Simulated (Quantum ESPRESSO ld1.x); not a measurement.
Values are calculated unless marked as measured or tabulated.
Rn4+, 82 electrons, occupied as [Hg] 6p2. Code: ld1.x of Quantum ESPRESSO 7.5. Model: scalar-relativistic Kohn-Sham, PW91, spin-unpolarised, spherical densities, point nucleus.

Unscreened Slater integrals over Kohn-Sham orbitals (eV).

F0(6p,6p): 11.721
F2(6p,6p): 6.4740
F0(6p,6s): 12.671
G1(6p,6s): 8.0531
F0(6p,5d): 14.174
F2(6p,5d): 4.8735
G1(6p,5d): 1.6664
G3(6p,5d): 1.5295
F0(6p,5p): 14.560
F2(6p,5p): 4.0278
G0(6p,5p): 0.71527
G2(6p,5p): 0.98452
F0(6s,6s): 14.043
F0(6s,5d): 16.449
G2(6s,5d): 3.1940
F0(6s,5p): 17.037
G1(6s,5p): 1.4707
F0(5d,5d): 22.995
F2(5d,5d): 12.174
F4(5d,5d): 8.2279
F0(5d,5p): 25.117
F2(5d,5p): 12.986
G1(5d,5p): 16.037
G3(5d,5p): 10.062
F0(5p,5p): 28.115
F2(5p,5p): 15.195

Derived for the open shells (J is the average intra-shell exchange parameter used in DFT+U). 6p: J = F2/5 = 1.295 eV.

The run behind this took 0.77 s of wall time on one thread (processor not recorded).
